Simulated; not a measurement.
Harmonic frequencies (cm⁻¹) at PBE0-D4/def2-TZVP from the program: 38, 110, 174, 203, 233, 269, 275, 339, 395, 463, 615, 674, 707, 751, 815, 841, 938, 954, 958, 1188, 2249, 2305, 2325, 3812.

Each molecule was computed in one conformer, which needn't be the lowest.

**Question.** Which molecule is it?
A. `[AlH3-][NH2+][SiH3]`
B. `CC#[N+][B-](F)(F)F`
C. `[F][Al-]([F])([F])[NH2+][SiH3]`
D. `[SiH3][OH+][B-](Cl)(Cl)Cl`

**Answer.** D.

Wall-clock times of runs on species here: PBE0-D4/def2-TZVP vibrational analysis (4 runs), 83 s to 3.3 min each. They ran on 2 to 4 threads of various AMD EPYC and Arm Neoverse processors (where recorded). Some shared hosts; development build.
